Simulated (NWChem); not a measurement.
|  | SMILES | formula | geometry optimised at |
|---|---|---|---|
| A | FC1(F)OC1(F)F | C2F4O | B3LYP/6-31G* (spherical d) |
| B | C#C[Si](F)(F)F | C2HF3Si | PBE0/def2-SVP |
| C | F/C=C/C#N | C3H2FN | PBE0/def2-SVP |
| D | O[SiH](P)O | SiPH5O2 | B3LYP/6-31G* (spherical d) |

Question: Rank by solvation free energy in water, lowest first, as NWChem gives it at B3LYP/def2-SVP with SMD on gas-phase geometries. Flexible species stand in one conformer each, which need not be the lowest.

Answer: D (-8.0 kcal/mol), C (-2.0 kcal/mol), B (1.2 kcal/mol), A (1.9 kcal/mol)
